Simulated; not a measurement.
All-electron atom: Th85+ in [He] 2s2 2p1. Method: scalar-relativistic Kohn-Sham, LDA (Slater exchange, VWN5 correlation), spin-polarised, spherical densities, finite nucleus; open shells are filled with parallel spins first (spin-orbit coupling, left out, can overturn this in heavy ions); Fermi nuclear charge, rms radius 5.7848 fm; computed with a radial shooting solver on a logarithmic mesh with Libxc functionals.

Normalised radial functions P(r) = r R(r), r in bohr:

```
   r/bohr * 2p up (the largest magnitude, 4.21, reaches the edge; | marks zero)
0.0008839 *
  0.00117 |*
 0.001547 |*
 0.002048 | *
 0.002709 | *
 0.003585 |   *
 0.004743 |     *
 0.006275 |        *
 0.008303 |            *
  0.01099 |                  *
  0.01454 |                          *
  0.01923 |                                    *
  0.02545 |                                             *
  0.03367 |                                                    *
  0.04455 |                                                      *
  0.05895 |                                               *
  0.07737 |                                  *
   0.1024 |                   *
   0.1355 |       *
   0.1792 | *
```

2p up: eigenvalue -27036 eV, 0 radial nodes, <r> = 0.0525 bohr, 90 % of the charge inside 0.0853 bohr.

The calculation behind this needed 0.06 s (wall time) on one thread (processor not recorded).
